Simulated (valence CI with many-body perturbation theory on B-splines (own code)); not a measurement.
The numbers below are computed, except where a source is named.
## Energy levels of Mc76+

Method: relativistic CI+MBPT: three valence electrons over a frozen Dirac-Fock core [Kr], radial functions for each j: 9 s, 9 p, 10 d, 8 f, 5 g, 3 h, 1 i, with the one-electron correlation potential Σ1 (screened to all orders), the two-electron term Σ2, the three-electron term Σ3, Breit, model QED; selected single and double excitations, second order for the rest (own B-spline code, finite nucleus).

No measured spectrum was set against this ion. As an estimate, large intervals hold to a few tenths of a per cent, small ones and those within an open d or f shell to about a per cent. The list stops below the first excitations out of the core. Only levels of the ground parity were solved; by the run's estimate the other parity begins above the list, which can be wrong where configurations are misplaced. The start configuration was taken from a lighter ion of the sequence.

Levels 1 to 7 of 7, with energies above the lowest level, (4d3/2^3) J=3/2. "Leading %" is the weight of the configuration and term that name the level; weights of strongly mixed levels are sums over their largest components and can fall short. In the jj column 3d3/2^4 stands for four electrons in 3d with j = 3/2.

```csv
No.,Configuration,Term,J,E (eV),Leading %,Leading jj,Second component
1,4d³,²D,3/2,0.00,44,4d3/2^3 (100 %),36 % 4d³ ⁴F
2,4d³,⁴F,5/2,176.30,77,4d3/2^2 4d5/2 (100 %),21 % 4d³ ²D
3,4d³,⁴P,3/2,180.09,38,4d3/2^2 4d5/2 (100 %),35 % 4d³ ⁴F
4,4d³,²H,9/2,183.52,51,4d3/2^2 4d5/2 (100 %),40 % 4d³ ²G
5,4d³,²G,7/2,184.23,51,4d3/2^2 4d5/2 (100 %),26 % 4d³ ²F
6,4d³,⁴P,1/2,184.25,55,4d3/2^2 4d5/2 (100 %),45 % 4d³ ²P
7,4d³,²D,5/2,202.27,55,4d3/2^2 4d5/2 (100 %),25 % 4d³ ²F
```

The ionisation energy to 4d² ³F2 of the next ion comes out as 6136.9 eV. All 7 levels together are meant to be complete up to 261.83 eV.

Run time: the calculation behind this took 50 s on one thread of Arm Neoverse V1. The host was shared with other jobs, which can slow a run.
